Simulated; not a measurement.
## Relaxing a trial structure of C2H9BO2Si

The starting geometry of this gas-phase triplet was optimised with GFN2-xTB as a singlet; its bonds are those of `COBO[SiH2]C`.

```xyz
15

C    -2.4702    3.6064    0.3738
C     0.8446   -1.3990    2.3523
B    -1.5867    1.8845    1.8447
O    -1.6146    2.5318    0.6653
O    -0.7316    0.8746    2.0082
Si    0.4373    0.0658    1.2185
H    -1.8642    4.4830    0.1317
H    -3.0790    3.3445   -0.4952
H    -3.1252    3.8411    1.2172
H    -2.2986    2.1792    2.7436
H    -0.0459   -0.3923   -0.0892
H     1.5921    0.9558    1.0496
H    -0.0153   -2.0472    2.5001
H     1.1742   -1.0683    3.3337
H     1.6401   -2.0009    1.9239
```

Question: Predict what it relaxes into with PBE0-D3(BJ)/def2-SVP.

Answer: It falls apart into C2H8BO2Si + H. Contacts that open: B3–H10 (1.18 → 3.91 Å).

The energy falls by 2.80 eV over 42 steps:

```tsv
step	E − E(last) (eV)
1	2.796
6	0.680
10	0.552
15	0.137
19	0.023
24	0.013
28	0.004
33	0.003
37	0.000
42	0.000
```

Final geometry (Å):

```yaml
atoms:
  - { symbol: C, position_ang: [-2.5828, 3.5049, -0.0383] }
  - { symbol: C, position_ang: [0.7484, -1.2502, 2.4022] }
  - { symbol: B, position_ang: [-2.1462, 1.5920, 1.3921] }
  - { symbol: O, position_ang: [-1.7663, 2.4649, 0.4387] }
  - { symbol: O, position_ang: [-1.3413, 0.6114, 1.8272] }
  - { symbol: Si, position_ang: [0.2376, 0.2092, 1.3645] }
  - { symbol: H, position_ang: [-2.0888, 4.4715, 0.1447] }
  - { symbol: H, position_ang: [-2.7258, 3.3888, -1.1235] }
  - { symbol: H, position_ang: [-3.5681, 3.5077, 0.4544] }
  - { symbol: H, position_ang: [0.1493, 1.7726, 4.5481] }
  - { symbol: H, position_ang: [0.2472, -0.1317, -0.0888] }
  - { symbol: H, position_ang: [1.1300, 1.3821, 1.6012] }
  - { symbol: H, position_ang: [0.0690, -2.1002, 2.2369] }
  - { symbol: H, position_ang: [0.7242, -0.9937, 3.4722] }
  - { symbol: H, position_ang: [1.7706, -1.5702, 2.1465] }
```

No frequencies were run, so the end isn't proven a minimum. Open shells are spin-unrestricted. The triplet needn't be the ground state. Run with an electronic-structure code, 3.5 min on 4 threads of Arm Neoverse V1 (shared host).
